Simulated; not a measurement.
Correlation energies from several functionals, in hartree. Species: Xe36+ [Ar]; C2+ [He] 2s2. Calculated with a radial shooting solver on a logarithmic mesh with Libxc functionals: non-relativistic Kohn-Sham, exchange-only B88, spin-polarised, spherical densities, point nucleus. Every spin shell is full or empty, so the densities are truly spherical. Functionals are evaluated on that one density, not self-consistently.

functional,Xe36+,C2+
PW92,-2.1632,-0.27389
VWN5,-2.1712,-0.27504
PZ,-2.1685,-0.27364
Wigner,-0.99764,-0.19948
Chachiyo,-2.1466,-0.26805
PBE,-0.88259,-0.095721
PBEsol,-1.0364,-0.11789
LYP,-0.93359,-0.11464
PW91,-1.0317,-0.10852
TPSS,-0.88783,-0.097504
revTPSS,-0.89740,-0.10252
SCAN,-0.88391,-0.096161
r2SCAN,-0.89225,-0.096449
B95,-1.3158,-0.11636
Tao-Mo,-0.83250,-0.074297

Time and hardware: of two timed runs behind this, the shorter took 0.09 s of wall time and the longer 0.13 s, on one thread (processor not recorded).
